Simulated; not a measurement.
Here is a job for the program.
Input:
```yaml
crystal:
  periodic: [false, false, false]
  atoms:
    - {symbol: C, position_ang: [0.00000000, 0.00000000, 0.00000000]}
basis:
  gaussian:
    orbitals: def2-SVP
correlation: {method: sc_nevpt2, electrons: all, active_space: {window: {electrons: 4, orbitals: 6}}}
magnetization: {spin_polarized: false, initial_magnetization: 2}
```

Problem. What total energy does SC-NEVPT2/def2-SVP, CASSCF(4,6) give?

Solution. -37.7062 Eh

Problem. Estimate the number of basis functions that SC-NEVPT2/def2-SVP, CASSCF(4,6) returns for this input.

Solution. 14
